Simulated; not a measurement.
Reactions of FH$_{5}$O$_{3}$SSi$_{2}$ (`O[SiH](O)S[SiH](O)F`).

Computed with an electronic-structure code on PBE0-D4/def2-TZVP structures; ΔE is electronic, products minus reactants. CBS: MP2 limit from def2 TZ/QZ plus the TZ coupled-cluster correction, frozen cores. This one scheme is used for every species. DFT in def2-TZVPP. Open shells (•) are unrestricted, without spin–orbit coupling. For Ge outer-core shells are correlated without core-valence functions, which leaves a few kJ/mol of doubt a bond. Scalar relativity is left out up to krypton. One conformer a species, not always the lowest.

```tsv
reaction	ωB97M-V (kcal/mol)	r2SCAN-D4 (kcal/mol)
`O[SiH](O)S[SiH](O)F` + `CC[SiH3]` → `CC[SiH](O)F` + `O[SiH](O)S[SiH3]`	2.5	2.9
`O[SiH](O)S[SiH](O)F` + `C[SiH](F)[SiH2]F` → `O[SiH](F)[SiH2]F` + `C[SiH](F)S[SiH](O)O`	0.5	0.7
`O[SiH](O)S[SiH](O)F` + `O[SiH2]S` → `O[SiH2]S[SiH](O)O` + `O[SiH](F)S`	0.6	0.7
`O[SiH](O)S[SiH](O)F` + `O[SiH2]N[SiH2]Cl` → `O[SiH2]N[SiH](O)O` + `O[SiH](F)S[SiH2]Cl`	-0.2	0.0
`O[SiH](O)S[SiH](O)F` + `C[SiH2][GeH2][OH]` → `O[SiH](O)S[SiH](O)O` + `C[SiH2][GeH2][F]`	0.6	0.7
`O[SiH](O)S[SiH](O)F` + `F[SiH](F)[CH2][GeH3]` → `O[SiH](O)C[SiH](F)F` + `O[SiH](F)[S][GeH3]`	0.1	0.8
`O[SiH](O)S[SiH](O)F` + CH₃SH → `CS[SiH](O)F` + `O[SiH](O)S`	4.1	4.1
`O[SiH](O)S[SiH](O)F` + `C[SiH](F)[SiH2]S` → `O[SiH](F)[SiH2]S` + `C[SiH](F)S[SiH](O)O`	-1.0	-0.9
`O[SiH](O)S[SiH](O)F` → `[OH]`• + `O[SiH]S[SiH](O)F`•	135.1	128.4
`O[SiH](O)S[SiH](O)F` + CH₃SH → `CS[SiH](O)O` + `O[SiH](F)S`	3.6	3.6
```

Q: Give the CCSD(T)/CBS values in the same order. (An estimate is asked.)

A: The calculation gave: 2.1, 0.7, 0.6, -0.1, 1.5, 1.4, 3.8, -0.6, 135.8, 3.3 kcal/mol.

Largest T1 diagnostic: 0.014, for `O[SiH]S[SiH](O)F`•.

Wall-clock times of runs on species here (2 to 14 atoms): PBE0-D4/def2-TZVPP single point (27 runs), 0.35 to 11 s each on 2 to 4 threads, plus one NVIDIA H100 GPU for 8 of the runs; PBE0-D4/def2-TZVP vibrational analysis (13 runs), 2.7 s to 5.6 min each on 2 to 4 threads. They ran on various AMD EPYC, Arm Neoverse and Intel Xeon processors (where recorded). Some hosts and some GPUs were shared with other jobs. The program was a development build.
